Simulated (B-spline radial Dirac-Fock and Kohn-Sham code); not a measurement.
Method: Dirac-Fock (average of configuration) total-energy differences with a finite nucleus, the Breit interaction including its frequency dependence, and self-energy and vacuum-polarisation corrections. Computed with an atomic code on a B-spline grid. Free atoms and ions in their tabulated ground configurations, energies from the vacuum level.

Task: Order these levels by binding energy, lowest first.
A. Re 3p3/2
B. Os⁶⁺ 3d5/2
C. Bk⁴⁺ 4p1/2
D. Bh⁵⁺ 4p3/2
E. Pt⁴⁺ 3p1/2
F. Hf⁶⁺ 3p3/2

Result: C (1623.3 eV), D (1811.0 eV), B (2057.4 eV), F (2212.2 eV), A (2382.1 eV), E (3095.1 eV).
